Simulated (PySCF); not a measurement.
CH2N, charge -1, singlet, geometry from GFN2-xTB (a state made from the parent by changing its charge) (in this run its highest filled SCF level lies above zero, so its values depend strongly on the basis, on diffuse functions most of all); M062X/cc-pVDZ (PySCF).

Input for PySCF:
```python
from pyscf import gto, scf, dft

mol = gto.M(
    atom='''
C    -0.451837    0.100928    0.017908
N     0.720655   -0.160975   -0.028562
H    -1.371375   -0.663514    0.092510
H    -0.962186    1.184769   -0.000023
''',
    basis='cc-pvdz',
    charge=-1,
    spin=0,
    verbose=4,
)

mf = dft.RKS(mol)
mf.xc = 'm062x'
mf.level_shift = 0.1
mf.max_cycle = 100
mf.kernel()
```

Task: What does PySCF print? Leave out banner, timings and long lists.

Result: 
```
PySCF version 2.14.0

[INPUT] verbose = 4
[INPUT] num. atoms = 4
[INPUT] num. electrons = 16
[INPUT] charge = -1
[INPUT] spin (= nelec alpha-beta = 2S) = 0
[INPUT] symmetry False subgroup None
[INPUT] Mole.unit = angstrom
[INPUT] Symbol           X                Y                Z      unit          X                Y                Z       unit  Magmom
[INPUT]  1 C     -0.451837000000   0.100928000000   0.017908000000 AA   -0.853848182945   0.190726278300   0.033841215439 Bohr   0.0
[INPUT]  2 N      0.720655000000  -0.160975000000  -0.028562000000 AA    1.361840580298  -0.304198662902  -0.053974357570 Bohr   0.0
[INPUT]  3 H     -1.371375000000  -0.663514000000   0.092510000000 AA   -2.591523164075  -1.253859739815   0.174818563784 Bohr   0.0
[INPUT]  4 H     -0.962186000000   1.184769000000  -0.000023000000 AA   -1.818268020891   2.238888930875  -0.000043463701 Bohr   0.0

nuclear repulsion = 27.5031792307848
number of shells = 16
number of NR pGTOs = 66
number of NR cGTOs = 38
basis = cc-pvdz
ecp = {}

******** <class 'pyscf.dft.rks.RKS'> ********
method = RKS
initial guess = minao
damping factor = 0
level_shift factor = 0.1
DIIS = <class 'pyscf.scf.diis.CDIIS'>
diis_start_cycle = 1
diis_space = 8
diis_damp = 0
SCF conv_tol = 1e-09
SCF conv_tol_grad = None
SCF max_cycles = 100
direct_scf = True
direct_scf_tol = 1e-13
XC library pyscf.dft.libxc version 7.1.2
    S. Lehtola, C. Steigemann, M. J. T. Oliveira, and M. A. L. Marques,  SoftwareX 7, 1–5 (2018)
XC functionals = m062x
    Y. Zhao and D. G. Truhlar,  Theor. Chem. Acc. 120, 215 (2008)
    Y. Zhao and D. G. Truhlar,  Theor. Chem. Acc. 120, 215 (2008)
radial grids:
    Treutler-Ahlrichs [JCP 102, 346 (1995); DOI:10.1063/1.469408] (M4) radial grids

becke partition: Becke, JCP 88, 2547 (1988); DOI:10.1063/1.454033
pruning grids: <function nwchem_prune>
grids dens level: 3
symmetrized grids: False
atomic radii adjust function: <function treutler_atomic_radii_adjust>
small_rho_cutoff = 0
Set gradient conv threshold to 3.16228e-05
Initial guess from minao.
tot grids = 47640
init E= -93.9705983154389
  HOMO = -0.144019280117887  LUMO = 0.0560950533094338  gap/eV = 5.44539
cycle= 1 E= -93.8180362888344  delta_E= 0.153  |g|= 0.642  |ddm|=  1.9
  HOMO = 0.189910804672915  LUMO = 0.406954006323495  gap/eV = 5.90605
cycle= 2 E= -93.7904229323164  delta_E= 0.0276  |g|= 0.794  |ddm|= 1.86
  HOMO = 0.0697125914818715  LUMO = 0.433021925629111  gap/eV = 9.88615
cycle= 3 E= -93.9279754971469  delta_E= -0.138  |g|= 0.114  |ddm|= 0.638
  HOMO = 0.0482402150839958  LUMO = 0.425190208398577  gap/eV = 10.25733
cycle= 4 E= -93.9313176283504  delta_E= -0.00334  |g|= 0.028  |ddm|= 0.171
  HOMO = 0.0486078637843823  LUMO = 0.426695947728019  gap/eV = 10.28830
cycle= 5 E= -93.9315330763  delta_E= -0.000215  |g|= 0.00301  |ddm|= 0.0356
  HOMO = 0.0484349761208711  LUMO = 0.426376235522589  gap/eV = 10.28431
cycle= 6 E= -93.9315402208603  delta_E= -7.14e-06  |g|= 0.000884  |ddm|= 0.011
  HOMO = 0.0485422876887198  LUMO = 0.426433302633003  gap/eV = 10.28294
cycle= 7 E= -93.9315410926808  delta_E= -8.72e-07  |g|= 0.00026  |ddm|= 0.0045
  HOMO = 0.0485660030086885  LUMO = 0.426482981611587  gap/eV = 10.28364
cycle= 8 E= -93.931541173205  delta_E= -8.05e-08  |g|= 6.21e-05  |ddm|= 0.00156
  HOMO = 0.0485658837410745  LUMO = 0.426482470016461  gap/eV = 10.28363
cycle= 9 E= -93.9315411792547  delta_E= -6.05e-09  |g|= 1.72e-05  |ddm|= 0.000479
  HOMO = 0.0485670052607805  LUMO = 0.426485176514474  gap/eV = 10.28368
cycle= 10 E= -93.9315411797649  delta_E= -5.1e-10  |g|= 4.33e-06  |ddm|= 0.000167
  HOMO = 0.048567104256656  LUMO = 0.326484635082672  gap/eV = 7.56252
Extra cycle  E= -93.9315411797883  delta_E= -2.34e-11  |g|= 3.17e-06  |ddm|= 3.74e-05
converged SCF energy = -93.9315411797883
```
